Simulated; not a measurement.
Complexes of Cu with 9 d electrons: r2SCAN-D4/def2-TZVP single points on relaxed structures, gas phase. HOMO and LUMO are taken over both spins. Binding counts from free atoms in the multiplicity of their measured ground term, without zero-point energy. Names give formal oxidation states. A dash marks a value that wasn't run or was left out as unsound. The structures are stationary points that may keep the symmetry of their start. Remarks come from the PBE and PBE0 runs and from stability tests at other levels; not every state was tested. HOMO above LUMO (over both spins in singlets and doublets, within one spin in higher multiplets; at PBE or PBE0), or a gap under 0.15 eV within one spin, warns that the state may not be the lowest or that an electron is smeared out.

```
                    species  atoms    state             geometry  HOMO (eV)  LUMO (eV)  gap (eV)  binding per atom (eV)  point group (within 0.1 Å)                                                                 remarks
                       CuF2      3  doublet     PBE-D4/def2-TZVP      -8.25      -7.41      0.84                   2.64                         D∞h                   near-degenerate levels, gap within one spin near zero
      Cu(en)F2 (C2H8CuF2N2)     15  doublet   r2SCAN-D4/def2-SVP      -5.23      -3.20      2.03                   3.67                          C2                                                                       –
    [Cu(NH3)3F]+ (CuN3FH9⁺)     14  doublet      PBE-D4/def2-SVP     -10.28      -8.34      1.94                      –                           –                                                                       –
                      CuCl2      3  doublet  r2SCAN-D4/def2-TZVP      -7.44      -7.10      0.34                   2.25                         D∞h  near-degenerate levels, HOMO above LUMO, gap within one spin near zero
    [Cu(H2O)4]2+ (CuO4H8²⁺)     13  doublet   r2SCAN-D4/def2-SVP     -17.95     -15.48      2.46                      –                          C4                                                                       –
cis-Cu(H2O)2Cl2 (CuCl2O2H4)      9  doublet      PBE-D4/def2-SVP      -6.74      -5.27      1.47                   3.10                          C2                                                                       –
             CuMe2 (C2H6Cu)      9  doublet  r2SCAN-D4/def2-TZVP      -5.72      -5.59      0.13                   3.37                           –                          HOMO above LUMO, gap within one spin near zero
```

Task: Estimate the rows for CuBr2(NCMe)2 (C4H6Br2CuN2) (doublet, PBE-D4/def2-SVP geometry); Cu(ox)(H2O)2 (C2H4CuO6) (doublet, PBE-D4/def2-SVP geometry); Cu(tn)(CN)2 (C5H10CuN4) (doublet, PBE-D4/def2-SVP geometry).

Result: 
| species | atoms | state | geometry | HOMO (eV) | LUMO (eV) | gap (eV) | binding per atom (eV) | point group (within 0.1 Å) |
| --- | --- | --- | --- | --- | --- | --- | --- | --- |
| CuBr2(NCMe)2 (C4H6Br2CuN2) | 15 | doublet | PBE-D4/def2-SVP | -5.35 | -4.43 | 0.92 | 4.04 | – |
| Cu(ox)(H2O)2 (C2H4CuO6) | 13 | doublet | PBE-D4/def2-SVP | -5.37 | -4.92 | 0.45 | 4.22 | C2 |
| Cu(tn)(CN)2 (C5H10CuN4) | 20 | doublet | PBE-D4/def2-SVP | -5.60 | -4.28 | 1.32 | 4.14 | – |

The gap (eV) runs from 0.13 (CuMe2) to 2.46 ([Cu(H2O)4]2+).

Time and hardware: 33 of the runs behind this (inputs of 3 to 20 atoms) took 3.6 s to 1.9 min of wall time each (median 11 s), on 2 to 4 threads of various AMD EPYC, Arm Neoverse and Intel Xeon processors, plus one NVIDIA H100 GPU for 3 of the runs. Among them: r2SCAN-D4/def2-TZVP single point (13 runs, 3 to 20 atoms), 3.9 to 41 s each on 2 to 4 threads, plus one NVIDIA H100 GPU for one of the runs; r2SCAN-D4/def2-TZVP relaxation (2 runs, 3 to 9 atoms), 8.5 to 13 s each on 4 threads; PBE-D4/def2-SVP relaxation (5 runs, 9 to 20 atoms), 12 s to 1.9 min each on 2 to 4 threads, plus one NVIDIA H100 GPU for one of the runs; r2SCAN-D4/def2-SVP relaxation (2 runs, 13 to 15 atoms), 15 to 58 s each on 4 threads; PBE-D4/def2-TZVP relaxation (3 atoms), 40 s on 4 threads. Launch command of the longest: `dft run in.yaml --threads 4 --pin off --events-out ev --progress --plain --max-ram 6963MiB`. Each time covers all that its run computed. The hosts and some GPUs were shared, so the times are rough. The program was a development build.
